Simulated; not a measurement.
Coulomb parameter of the 5f shell of the mendelevium ion Md+ in the model configuration [Rn] 5f12 6d1 7s1, as a second difference U = [E(n + 0.5) + E(n - 0.5) - 2 E(n)] / (0.5)^2 with all orbitals relaxed. "Bare": the charge of the atom changes with n. "Screened": the 6d shell takes up the change at fixed total charge, which measures U(5f,5f) + U(6d,6d) - 2 U(5f,6d). Method: scalar-relativistic Kohn-Sham, SCAN, spin-unpolarised, spherical densities, finite nucleus; meta-GGA in the generalised Kohn-Sham scheme; Fermi nuclear charge, rms radius 5.89 fm (estimated from 0.836 A^(1/3) + 0.57 fm); computed with a radial shooting solver on a logarithmic mesh with Libxc functionals. Estimate both.

Answer. U(bare) = 13.437 eV, U(screened by 6d) = 3.381 eV, against the Slater integral F0(5f,5f) = 23.815 eV with frozen orbitals.

Run times: 5 timed runs behind this took 0.16 to 0.18 s of wall time each (median 0.17 s), on one thread (processor not recorded).
